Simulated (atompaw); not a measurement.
# Hg (Z = 80): PAW (atompaw) pseudisation with LDA (PW92), scalar-relativistic reference atom.

Hg (Z = 80), PAW, made with atompaw 4.2.0.5 (LDA (PW92), scalar-relativistic). Core [Xe] 4f14, reference 5d10 6s2 6p0. Waves: 6s (bound): rc 2.05 bohr; 6s channel at 0.1 Ry: rc 3.00 bohr; 6p (bound, empty): rc 3.00 bohr; 6p channel at 1.55 Ry: rc 3.00 bohr; 5d (bound): rc 3.00 bohr; 5d channel at 0.1 Ry: rc 3.00 bohr. Local part: bessel scheme, radius 2.20 bohr. Core correction: smooth core density matched at 2.05 bohr. Augmentation charge: besselshape compensation charge, radius 2.35 bohr; PAW radius 3.00 bohr; waves and projectors: custom polynom gramschmidtortho.

All-electron outer shells of the reference configuration (LDA (PW92), scalar-relativistic, ld1.x):

| shell | level (eV) | outermost node (bohr) | outermost maximum (bohr) |
| --- | --- | --- | --- |
| 4f | -96.33 | – | 0.37 |
| 5p | -66.76 | 0.51 | 0.92 |
| 5d | -10.07 | 0.55 | 1.17 |
| 6s | -7.13 | 1.08 | 2.21 |
| 6p | -1.18 | 1.27 | 3.26 |

Q: Does the generator finish with these settings?

A: No. atompaw 4.2.0.5 stopped with "atompaw: The overlap operator has at least one negative eigenvalue!": the overlap operator built from these waves and projectors is not positive definite.

Run time: the atompaw run behind this lasted 11 s of wall time on one thread (processor not recorded).
